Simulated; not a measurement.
Input: A basis named .json is the Basis Set Exchange file of that set.

Input:
```yaml
crystal:
  periodic: [false, false, false]
  atoms:
    - {symbol: B, position_ang: [0.06491544, -0.21498043, 0.25707852]}
    - {symbol: F, position_ang: [1.22275782, -0.93661742, 0.43030786]}
    - {symbol: F, position_ang: [-0.78669751, -0.50748319, 1.29658072]}
    - {symbol: S, position_ang: [-0.26557000, 0.87948797, -1.05171187]}
basis:
  gaussian:
    orbitals: cc-pV_T+d_Z.json
    fitting: {mean_field: def2-universal-jkfit, correlation: cc-pVTZ-RIFIT.json}
total_charge: -1
magnetization: {spin_polarized: false}
correlation: {method: mp2, electrons: outside_noble_gas}
```

Problem. Predict the final energy.

Solution. -622.16965 Eh (RI-MP2/cc-pV(T+d)Z). The basis has 129 functions.
